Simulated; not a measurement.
U4+, 88 electrons, occupied as [Rn] 5f2.

All-electron calculation, scalar-relativistic Kohn-Sham, LB94 model potential, spin-polarised, spherical densities, finite nucleus; open shells are filled with parallel spins first (spin-orbit coupling, left out, can overturn this in heavy ions); Fermi nuclear charge, rms radius 5.8571 fm. Program: a radial shooting solver on a logarithmic mesh with Libxc functionals.

Energy parts (hartree):
part                   energy
kinetic            32917.2356
electron-nucleus  -70709.9691
Hartree            10303.8098
(The LB94 potential has no energy functional, so no total or exchange-correlation energy is given.)

Orbitals (lengths in bohr, moments of r in powers of bohr):
| orbital | occ. | eigenvalue (hartree) | <r^2> |
|---|---|---|---|
| 1s up | 1 | -4274.637 | 0.0002612 |
| 1s down | 1 | -4274.637 | 0.0002612 |
| 2s up | 1 | -801.4915 | 0.003900 |
| 2s down | 1 | -801.4918 | 0.003900 |
| 2p up | 3 | -666.8468 | 0.003484 |
| 2p down | 3 | -666.8471 | 0.003484 |
| 3s up | 1 | -203.9346 | 0.02498 |
| 3s down | 1 | -203.9328 | 0.02498 |
| 3p up | 3 | -166.5449 | 0.02675 |
| 3p down | 3 | -166.5425 | 0.02675 |
| 3d up | 5 | -133.9382 | 0.02227 |
| 3d down | 5 | -133.9368 | 0.02227 |
| 4s up | 1 | -53.26959 | 0.1158 |
| 4s down | 1 | -53.26313 | 0.1158 |
| 4p up | 3 | -41.09543 | 0.1350 |
| 4p down | 3 | -41.09076 | 0.1350 |
| 4d up | 5 | -28.76393 | 0.1471 |
| 4d down | 5 | -28.76007 | 0.1472 |
| 4f up | 7 | -15.68584 | 0.1463 |
| 4f down | 7 | -15.68143 | 0.1463 |
| 5s up | 1 | -13.17553 | 0.4937 |
| 5s down | 1 | -13.17918 | 0.4933 |
| 5p up | 3 | -9.37024 | 0.6289 |
| 5p down | 3 | -9.36976 | 0.6276 |
| 5d up | 5 | -5.37039 | 0.8719 |
| 5d down | 5 | -5.36201 | 0.8680 |
| 5f up | 2 | -1.76496 | 2.023 |
| 5f down | 0 | -1.74108 | 2.017 |
| 6s up | 1 | -3.39033 | 2.285 |
| 6s down | 1 | -3.35699 | 2.287 |
| 6p up | 3 | -2.41566 | 3.319 |
| 6p down | 3 | -2.38430 | 3.344 |

The highest occupied level is 5f up at -48.027 eV. The density falls to 0.001 e/bohr^3 at r = 3.42 bohr. The spin density at the nucleus is -7.694 e/bohr^3 (1s -0.034, 2s 0.289, 3s -3.623, 4s 5.975, 5s -6.876, 6s -3.424). Spin moment in Bohr magnetons: 2. The electron density at the nucleus is 6.775e+06 e/bohr^3 (large components only). Summed over all electrons, <r^2> = 47.09 bohr^2, which gives a Langevin (diamagnetic) susceptibility term of -37.3 x 10^-6 cm^3/mol. For comparison, the ionisation energy in NIST's Atomic Spectra Database is 46 eV (theoretical). In exact Kohn-Sham theory the highest level is minus the ionisation energy, but local and semilocal functionals leave it too shallow, through self-interaction and a potential that decays too fast; potentials with the right tail come closer.

Cost: the run behind this took 0.33 s on one thread (processor not recorded).
